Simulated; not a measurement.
Spin states of NbS, started linear. Each multiplicity (2, 4, 6) was relaxed separately from this start (or a copy with other small noise):

```xyz
2

Nb     0.0222     0.0551    -1.2379
S     -0.0222    -0.0551     1.2379
```

Charge 0. Energies are electronic, without zero-point terms. Only these multiplicities were tried. The multiplicity alone is fixed; the spatial state is the one that the search reached.

Results with PBE0/def2-TZVP with def2 ECPs (unrestricted):

```
state    ΔE (kcal/mol)  <S²>  point group     bonding  Hessian
-------  -------------  ----  -----------  ----------  -------
doublet           12.5  1.63          C∞v  same bonds  minimum
quartet            0.0  3.82          C∞v  same bonds  minimum
sextet            49.8  8.77          C∞v  same bonds  minimum
```

- doublet: Bonds (Å): Nb1–S2 2.104.
- quartet: Distances (Å): Nb1–S2 2.122.
- sextet: Distances (Å): Nb1–S2 2.381.

Spin–orbit coupling is left out, which matters for heavy atoms.
doublet: <S²> is 1.63 against 0.75 for a pure state, so the energy is that of a mixture of spin states.
